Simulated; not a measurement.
This geometry of CH6BNO (10 atoms, charge 0, multiplicity 1) is a first-order saddle point.

Theory: RKS PBE0/6-31G.

```xyz
10
Properties=species:S:1:pos:R:3
B -1.160 0.784 -0.702
N 0.030 0.616 0.020
C 0.413 -0.575 0.750
O 1.259 -1.467 -0.010
H -1.343 1.811 -1.286
H -1.961 -0.104 -0.707
H 0.707 1.369 0.053
H -0.486 -1.134 1.010
H 0.938 -0.291 1.669
H 1.604 -1.008 -0.797
```

Which two structures does it join? (They come from a converged band through this point; their orientation in space is the band's.)

No bond is made or broken. The dihedral N2–C3–O4–H10 goes from -63 to 64°.

Image 0:

```xyz
10
Properties=species:S:1:pos:R:3
B -1.192 0.822 -0.660
N 0.031 0.651 -0.006
C 0.455 -0.532 0.715
O 1.608 -1.151 0.125
H -1.414 1.850 -1.229
H -1.988 -0.074 -0.635
H 0.728 1.386 -0.022
H -0.401 -1.213 0.762
H 0.775 -0.283 1.728
H 1.396 -1.456 -0.777
```

Image 8:

```xyz
10
Properties=species:S:1:pos:R:3
B -1.222 0.828 -0.673
N -0.003 0.634 -0.013
C 0.400 -0.580 0.669
O 1.127 -1.507 -0.157
H -1.417 1.864 -1.239
H -2.043 -0.041 -0.638
H 0.696 1.367 -0.031
H -0.493 -1.125 0.969
H 0.983 -0.319 1.563
H 1.973 -1.120 -0.449
```

How far does it lie above each of them?

3.7 kcal/mol above the first and 0.8 kcal/mol above the second. This is the barrier of this one path; another mechanism may lie lower. Limits of this set-up: no polarisation functions.

Run time: 110 s on 1 thread of Arm Neoverse V1, with other jobs on the host, peak memory 0.11 GiB.
